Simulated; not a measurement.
Results at the PBE0-D4/def2-TZVP geometry: size of the dipole moment (ωB97M-V/def2-TZVPP) 1.51 D; HOMO energy (PBE0/def2-TZVPP) -8.00 eV; size of the dipole moment (B3LYP/def2-TZVPP) 1.51 D.

Each molecule was computed in one conformer, which needn't be the lowest.

Task: Which molecule gave them?
A. `O=CC(F)BF`
B. `OCO[SiH2]S`
C. `OC(O)(F)Cl`
D. `FCC=[Se]`

Result: A. The others give `OC(O)(F)Cl`: 2.50, -9.04, 2.50; `OCO[SiH2]S`: 1.97, -7.60, 1.96; `FCC=[Se]`: 2.83, -6.39, 2.84.

B3LYP here is the variant with VWN-RPA as its local correlation; programs differ in this.

Wall times of runs on species here: PBE0-D4/def2-TZVP vibrational analysis (2 runs), 1.8 to 1.9 min each. They ran on 2 threads of Arm Neoverse V1. Shared hosts; development build.
